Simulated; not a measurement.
Coulomb parameter of the 6d shell of the seaborgium ion Sg3+ in the model configuration [Rn] 5f14 6d2 7p1, as a second difference U = [E(n + 0.25) + E(n - 0.25) - 2 E(n)] / (0.25)^2 with all orbitals relaxed. "Bare": the charge of the atom changes with n. "Screened": the 7p shell takes up the change at fixed total charge, which measures U(6d,6d) + U(7p,7p) - 2 U(6d,7p). All-electron calculation, scalar-relativistic Kohn-Sham, r2SCAN, spin-unpolarised, spherical densities, finite nucleus; meta-GGA in the generalised Kohn-Sham scheme; Fermi nuclear charge, rms radius 5.97 fm (estimated from 0.836 A^(1/3) + 0.57 fm). Program: a radial shooting solver on a logarithmic mesh with Libxc functionals.

[
 {"case": "start", "configuration": "[Rn] 5f14 6d2 7p1", "E - E(n) (eV)": "0.000"},
 {"case": "bare +0.25", "configuration": "[Rn] 5f14 6d2.25 7p1", "E - E(n) (eV)": "-7.612"},
 {"case": "bare -0.25", "configuration": "[Rn] 5f14 6d1.75 7p1", "E - E(n) (eV)": "8.280"},
 {"case": "screened +0.25", "configuration": "[Rn] 5f14 6d2.25 7p0.75", "E - E(n) (eV)": "-2.576"},
 {"case": "screened -0.25", "configuration": "[Rn] 5f14 6d1.75 7p1.25", "E - E(n) (eV)": "2.638"}
]

U(bare) = 10.687 eV, U(screened by 7p) = 0.991 eV, against the Slater integral F0(6d,6d) = 12.784 eV with frozen orbitals.

Cost: 5 timed runs behind this needed 0.13 to 0.16 s of wall time each (median 0.14 s), on one thread (processor not recorded).
